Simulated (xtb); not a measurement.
xtb input (GFN2-xTB):

```bash
xtb mol.xyz --gfn 2 --ohess tight --chrg -1 --uhf 0
```
mol.xyz:
```
2

Te    -0.59867249     0.56124655     0.03063548
H      0.55897691    -0.58769858     0.00306842
```

End of the output:

```
    mode    ω/cm⁻¹     T·S(HO)/kcal·mol⁻¹    T·S(FR)/kcal·mol⁻¹   T·S(vib)
   ------------------------------------------------------------------------
   ------------------------------------------------------------------------

   temp. (K)  partition function   enthalpy   heat capacity  entropy
                                   cal/mol     cal/K/mol   cal/K/mol   J/K/mol
 298.15  VIB   1.00                    3.972      0.093      0.015
         ROT   56.4                  592.502      1.987     10.002
         INT   56.5                  596.474      2.080     10.017
         TR   0.141E+28             1481.254      4.968     40.450
         TOT                        2077.7277     7.0480    50.4667   211.1526

       T/K    H(0)-H(T)+PV         H(T)/Eh          T*S/Eh         G(T)/Eh
   ------------------------------------------------------------------------
    298.15    0.331107E-02    0.658920E-02    0.239784E-01   -0.173892E-01
   ------------------------------------------------------------------------

         :::::::::::::::::::::::::::::::::::::::::::::::::::::
         ::                  THERMODYNAMIC                  ::
         :::::::::::::::::::::::::::::::::::::::::::::::::::::
         :: total free energy          -3.721539803050 Eh   ::
         ::.................................................::
         :: total energy               -3.704150649413 Eh   ::
         :: zero point energy           0.003278131459 Eh   ::
         :: G(RRHO) w/o ZPVE           -0.020667285095 Eh   ::
         :: G(RRHO) contrib.           -0.017389153636 Eh   ::
         :::::::::::::::::::::::::::::::::::::::::::::::::::::

optimized geometry written to: xtbopt.xyz

           -------------------------------------------------
          | TOTAL ENERGY               -3.704150649413 Eh   |
          | TOTAL ENTHALPY             -3.697561448037 Eh   |
          | TOTAL FREE ENERGY          -3.721539803050 Eh   |
          | GRADIENT NORM               0.000360981990 Eh/α |
          | HOMO-LUMO GAP               2.256876487624 eV   |
           -------------------------------------------------

------------------------------------------------------------------------
Note: The following floating-point exceptions are signalling: IEEE_DENORMAL
normal termination of xtb
------------------------------------------------------------------------
 total:
 SCF:
 ANC optimizer:
 analytical hessian:
```
